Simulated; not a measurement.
`C[O][Hf]([NH2])([OH])[O][SiH3]` + `O=C([SiH3])S` → `O=C([SiH3])S[SiH3]` + `C[O][Hf]([NH2])([OH])[OH]`  (ligand exchange at the Si–O bond)

Computed with an electronic-structure code on PBE0-D4/def2-TZVP structures; ΔE is electronic, products minus reactants. CCSD(T)/CBS is the MP2 limit (def2-TZVPP, def2-QZVPP) plus CCSD(T) − MP2 in def2-TZVPP, frozen cores. DFT in def2-TZVPP. B3LYP here is the variant with VWN-RPA as its local correlation; programs differ in this. def2 core potentials past Kr. For Hf outer-core shells are correlated without core-valence functions, which leaves a few kJ/mol of doubt a bond. One conformer a species, not always the lowest.

`C[O][Hf]([NH2])([OH])[O][SiH3]`:

Cartesian coordinates in Å:
```
C -2.742 1.121 0.394
O -1.651 0.327 0.076
Hf -0.130 -0.792 -0.254
N 0.095 -0.963 -2.275
O -0.260 -2.586 0.442
O 1.436 0.107 0.523
Si 2.805 0.851 0.979
H -3.302 1.385 -0.510
H -3.422 0.596 1.075
H -2.418 2.048 0.880
H 0.408 -1.795 -2.754
H -0.089 -0.245 -2.961
H -0.466 -3.328 1.001
H 3.026 2.084 0.174
H 3.979 -0.046 0.795
H 2.732 1.237 2.416
```

`O=C([SiH3])S`:

Z-matrix (Å, degrees):
```
Si
C 1 1.927
H 1 1.482 2 107.1
H 1 1.484 2 110.0 3 120.6
H 1 1.482 2 107.1 3 -118.8
S 2 1.785 1 115.2 3 -120.6
O 2 1.201 1 121.5 3 59.4
H 6 1.346 2 95.2 1 -180.0
```

`O=C([SiH3])S[SiH3]`:

Z-matrix (Å, degrees):
```
Si
C 1 1.926
H 1 1.484 2 108.2
H 1 1.481 2 107.9 3 -120.6
H 1 1.484 2 108.2 3 118.8
S 2 1.790 1 114.8 3 -59.7
O 2 1.205 1 123.3 3 120.3
Si 6 2.159 2 95.5 1 179.9
H 8 1.479 6 110.5 2 -62.1
H 8 1.484 6 103.3 2 -180.0
H 8 1.479 6 110.5 2 62.1
```

`C[O][Hf]([NH2])([OH])[OH]`:

Z-matrix (Å, degrees):
```
C
O 1 1.385
H 1 1.097 2 110.8
H 1 1.097 2 111.2 3 120.2
H 1 1.097 2 110.7 3 -119.7
Hf 2 1.927 1 165.4 3 -114.4
O 6 1.936 2 108.8 1 111.9
N 6 2.045 2 110.4 1 -4.9
O 6 1.938 2 108.6 1 -122.0
H 7 0.951 6 158.7 2 51.1
H 8 1.010 6 125.6 2 91.8
H 8 1.010 6 125.7 2 -90.5
H 9 0.951 6 155.9 2 -32.3
```

```tsv
level	ΔE (eV)
r2SCAN	0.57
PBE0	0.53
B3LYP	0.67
MP2/def2-TZVPP	0.61
CCSD(T)/def2-TZVPP	0.64
HF/def2-QZVPP	0.87
SCS-MP2/def2-QZVPP	0.65
HF/CBS(def2)	0.87
```

Q: What does CCSD(T)/CBS give? (Best estimate.)

A: Computed: +0.58 eV. The listed levels differ from it by -0.01, -0.05, 0.09, 0.03, 0.06, 0.29, 0.07, 0.29 eV.

Largest T1 diagnostic among the species: 0.017.

The D4 term adds −0.05 eV with B3LYP and −0.03 eV with PBE0; it sums over pairs of atoms, weighted by their polarisabilities, and B3LYP, whose exchange is more repulsive, gets the larger term. From PBE to PBE0 (25 % exact exchange), in def2-TZVPP and without D4, ΔE moves by +0.04 eV. In def2-TZVPP, CCSD(T) changes the Hartree–Fock value by −0.21 eV (the triples alone add −0.04 eV) and MP2 changes it by −0.24 eV.

CCSD(T)/CBS has its own doubt, a few kJ/mol and more with outer-core shells, so smaller differences from it don't rank the levels.

Wall-clock times of runs on species here (8 to 16 atoms): PBE0-D4/def2-TZVPP single point (4 runs), 2 to 4.2 s each on 2 to 4 threads, plus one NVIDIA H100 GPU for 2 of the runs; MP2/def2-QZVPP single point (4 runs), 3.8 to 29 s each on 2 to 4 threads, plus one NVIDIA H100 GPU for 2 of the runs; CCSD(T)/def2-TZVPP single point (4 runs), 6.5 s to 2.8 min each on 2 to 4 threads, plus one NVIDIA H100 GPU for 2 of the runs; PBE0-D4/def2-TZVP relaxation (4 runs), 25 s to 2.1 min each on 2 to 4 threads, plus one NVIDIA H100 GPU for 2 of the runs; PBE0-D4/def2-TZVP vibrational analysis (3 runs), 2 to 2.5 min each on 2 threads, plus one NVIDIA H100 GPU for 2 of the runs. They ran on AMD EPYC 7R13 or Arm Neoverse V1 (where recorded). Some hosts and some GPUs were shared, so the times are rough. The program was a development build.
